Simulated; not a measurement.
All-electron atom: the bohrium ion Bh3+ in [Rn] 5f14 6d4 (the NIST ground configuration).

Method: Dirac Kohn-Sham, PBEsol, spin-unpolarised, spherical densities, finite nucleus; open shells are shared between the two j in proportion to 2j + 1; Fermi nuclear charge, rms radius 5.97 fm (estimated from 0.836 A^(1/3) + 0.57 fm); computed with a radial shooting solver on a logarithmic mesh with Libxc functionals.

Energy parts (Ry):
total: -83562.2943
kinetic: 113673.6864
electron-nucleus: -226039.9321
Hartree: 30064.4283
exchange-correlation: -1260.4769

Orbitals (lengths in bohr, moments of r in powers of bohr; <r^-3> diverges for s and p1/2; r(max) is where P^2 peaks; r(90%) holds 90 % of the orbital's charge):
orbital  occ.  eigenvalue (Ry)    r(max)      <r^2>  r(90%)  <r^-3>
1s1/2       2        -12437.76  0.005948  0.0001653  0.0202       -
2s1/2       2        -2473.384   0.03780   0.002368  0.0706       -
2p1/2       2        -2404.502   0.02539   0.001555  0.0600       -
2p3/2       4        -1788.135   0.03652   0.002705  0.0767   62070
3s1/2       2        -655.0710    0.1081    0.01552   0.172       -
3p1/2       2        -621.9107   0.09877    0.01364   0.164       -
3p3/2       4        -474.4710    0.1205    0.01962   0.195   16490
3d3/2       4        -422.3849   0.09141    0.01443   0.173    2979
3d5/2       6        -395.7610   0.09685    0.01597   0.181    2063
4s1/2       2        -183.1814    0.2394    0.07009   0.357       -
4p1/2       2        -167.2437    0.2338    0.06838   0.355       -
4p3/2       4        -126.0241    0.2740    0.09300   0.412    4723
4d3/2       4        -101.0646    0.2601    0.08909   0.411   827.1
4d5/2       6        -94.09359    0.2708    0.09628   0.426   553.3
4f5/2       6        -61.23538    0.2229    0.08409   0.412   148.0
4f7/2       8        -59.22569    0.2275    0.08729   0.419   135.2
5s1/2       2        -46.47248    0.4804     0.2768   0.700       -
5p1/2       2        -39.55685    0.4866     0.2900   0.721       -
5p3/2       4        -28.20280    0.5641     0.3935   0.840    1292
5d3/2       4        -18.10709    0.5883     0.4568   0.917   199.9
5d5/2       6        -16.46261    0.6112     0.4962   0.957   130.7
6s1/2       2         -9.21970    0.9780      1.240    1.49       -
6p1/2       2         -6.93087     1.039      1.465    1.63       -
5f5/2       6         -4.89766    0.6806     0.7930    1.26   23.13
6p3/2       4         -4.87245     1.244      2.154    1.99   218.0
5f7/2       8         -4.59654    0.6947     0.8370    1.30   20.61
6d3/2     1.6         -2.36414     1.554      3.868    2.73   19.88
6d5/2     2.4         -2.20565     1.640      4.304    2.88   12.41

The highest occupied level is 6d5/2 at -30.009 eV. For comparison, the ionisation energy in NIST's Atomic Spectra Database is 37.3 eV (semi-empirical). In exact Kohn-Sham theory the highest level is minus the ionisation energy, but local and semilocal functionals leave it too shallow, through self-interaction and a potential that decays too fast; potentials with the right tail come closer. The electron density at the nucleus is 2.241e+07 e/bohr^3.

Beside tabulated values, note that spin-unpolarised runs miss the spin-polarisation part of the exchange energy of open shells.

Run time: the run behind this took 0.19 s (wall time) on one thread (processor not recorded).
